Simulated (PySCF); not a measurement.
## Electric field gradients and quadrupole coupling constants

C6H7NO.
Atom-mapped SMILES: `[CH2:1]=[N:2][C:3]1=[CH:4][O:5][CH:6]=[CH:7][CH2:8]1` (hydrogens: H9, H10 on C1; H11 on C4; H12 on C6; H13 on C7; H14, H15 on C8)

Cartesian coordinates in Å at the GFN2-xTB level; atoms count from 1:
```
atom  x, y, z in Å
C1     2.6439    0.4514   -0.7707
N2     1.5950    0.9293   -0.2663
C3     0.4427    0.2074   -0.0518
C4     0.4400   -1.0390    0.4372
O5    -0.6695   -1.7256    0.8315
C6    -1.8481   -1.0430    0.7656
C7    -1.9892    0.1884    0.2995
C8    -0.8418    0.9722   -0.2671
H9     3.5096    1.0928   -0.8413
H10    2.7412   -0.5669   -1.1556
H11    1.3441   -1.5917    0.6461
H12   -2.6574   -1.6341    1.1662
H13   -2.9572    0.6610    0.3181
H14   -0.9931    1.1493   -1.3401
H15   -0.7645    1.9566    0.2071
```

Field gradients from the PBE0/pcSseg-1 density (PySCF, non-relativistic), principal values in atomic units, ordered |Vxx| ≤ |Vyy| ≤ |Vzz|:

```
atom      Vxx      Vyy      Vzz
  N2   0.3291   0.7983  -1.1274
  O5  -0.3883  -1.3518   1.7400
```

Question: Find the asymmetry η = (Vxx − Vyy)/Vzz and the couplings χ = eQV/h (234.96 MHz × Q in barn × V in au), with Q(14N) = 0.02044 b, Q(17O) = −0.0256 b.

Answer: 
```
atom          environment  nucleus     η  χzz (MHz)  χxx (MHz)  χyy (MHz)
  N2       imine nitrogen      14N  0.42      -5.41       1.58       3.83
  O5  cyclic ether oxygen      17O  0.55     -10.47       2.34       8.13
```

Question: What is Vzz at O5 in SI units (1 au = 9.71736 × 10²¹ V/m²)?

Answer: 1.7400 au = 16.909 × 10²¹ V/m².

Question: And the gradient at the other heavy atoms, for which no coupling is worked out here?

Answer: 
| atom | environment | Vzz (au) | η |
| --- | --- | --- | --- |
| C1 | imine carbon | 0.365 | 0.26 |
| C3 | vinylic carbon bearing nitrogen | -0.181 | 0.73 |
| C4 | vinylic carbon bearing oxygen | -0.326 | 0.64 |
| C6 | vinylic carbon bearing oxygen | -0.376 | 0.45 |
| C7 | alkene CH carbon | 0.176 | 0.66 |
| C8 | allylic carbon | -0.073 | 0.81 |

Question: What couplings would deuterons (Q(2H) = 0.00286 b) have in place of the hydrogens, at this geometry?

Answer: 
```csv
atom,bonded to,bond length (Å),Vzz (au),η,χzz (kHz)
H9,C1,1.080,0.3247,0.04,218
H10,C1,1.093,0.2992,0.04,201
H11,C4,1.080,0.3230,0.12,217
H12,C6,1.079,0.3241,0.10,218
H13,C7,1.077,0.3352,0.08,225
H14,C8,1.098,0.2926,0.03,197
H15,C8,1.095,0.2954,0.02,199
```

One conformer (not necessarily the lowest) at the GFN2-xTB geometry, without solvent, vibrations or thermal averaging. GFN2-xTB bond lengths can be off by several hundredths of an ångström, more for odd bonds, and the gradients follow them. A larger basis could move these couplings by a tenth or more.

These values come from a run that also computed NMR shieldings. On one thread of an Intel Xeon Platinum 8375C at 2.90 GHz (shared host), this took 27 s wall and 0.84 GiB of memory at its peak.
